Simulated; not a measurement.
Reactions of C2H4SSi (`[SiH3]C#CS`).

Program: an electronic-structure code. Geometries: PBE0-D4/def2-TZVP. ΔE: electronic, gas phase. CCSD(T)/CBS is the MP2 limit (def2-TZVPP, def2-QZVPP) plus CCSD(T) − MP2 in def2-TZVPP, frozen cores. This one scheme is used for every species, atoms too. Functionals use def2-TZVPP. B3LYP here is the variant with VWN-RPA as its local correlation; programs differ in this. Open shells (•) are unrestricted, without spin–orbit coupling. Spin–orbit coupling would lower the free atoms: a little for C, S, Si. One conformer a species, not always the lowest.

```
                                               reaction  CCSD(T)/CBS(def2) (kcal/mol)
`[SiH3]C#CS` + `OC(F)(F)F` → `FC(F)(F)O[SiH3]` + `C#CS`                         -10.3
                            `[SiH3]C#CS` → `C#C[SiH2]S`                         -22.7
                  `[SiH3]C#CS` → 2 C• + 4 H• + S• + Si•                             ?
            `[SiH3]C#CS` + `C=S` → `[SiH3]C#CC=S` + H₂S                          -9.0
```

Task: Fill in the missing values. (An estimate is asked.)

Result: the program gave: `[SiH3]C#CS` → 2 C• + 4 H• + S• + Si•: +682.9 kcal/mol.

Largest T1 diagnostic: 0.016, for `C=S`.

Wall times of runs on species here (3 to 9 atoms): PBE0-D4/def2-TZVPP single point (8 runs), 0.25 to 3.8 s each; PBE0-D4/def2-TZVP vibrational analysis (8 runs), 2.9 s to 2.8 min each. They ran on 2 to 4 threads of Arm Neoverse V1 or Arm Neoverse V2 (where recorded). Some hosts were shared, so the times are rough. The program was a development build.
